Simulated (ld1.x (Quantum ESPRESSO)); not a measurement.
# bromine: RRKJ pseudisation with LDA (PZ), scalar-relativistic reference atom.

bromine (Br), norm-conserving RRKJ (Kleinman–Bylander form), made with ld1.x (Quantum ESPRESSO) 7.5 (LDA (PZ), scalar-relativistic). Core [Ar], reference 3d10 4s2 4p4 (charge +1). Waves: 4s (bound): rc 1.05 bohr; 4p (bound): rc 1.80 bohr; 4f channel at 0.3 Ry: rc 1.85 bohr; 3d (bound): rc 1.05 bohr. Local part: the d channel. Core correction: Bessel-smoothed model core inside 0.75 bohr. rho0 = 0.01.

All-electron outer shells of the reference configuration (LDA (PZ), scalar-relativistic, ld1.x):

```json
{"shell": "3p", "level (eV)": "-184.43", "outermost node (bohr)": "0.21", "outermost maximum (bohr)": "0.48"}
{"shell": "3d", "level (eV)": "-78.20", "outermost node (bohr)": "–", "outermost maximum (bohr)": "0.43"}
{"shell": "4s", "level (eV)": "-30.59", "outermost node (bohr)": "0.67", "outermost maximum (bohr)": "1.39"}
{"shell": "4p", "level (eV)": "-17.64", "outermost node (bohr)": "0.70", "outermost maximum (bohr)": "1.62"}
```

(1) Does the generator finish with these settings?

## Answers

(1) No. ld1.x (Quantum ESPRESSO) 7.5 stopped with "compute_chi: n is too large": the Bessel-function wave could not be built (negative determinant in compute_phi), and the routine for χ then failed on it.

The calculation behind this lasted 0.54 s of wall time on one thread (processor not recorded).
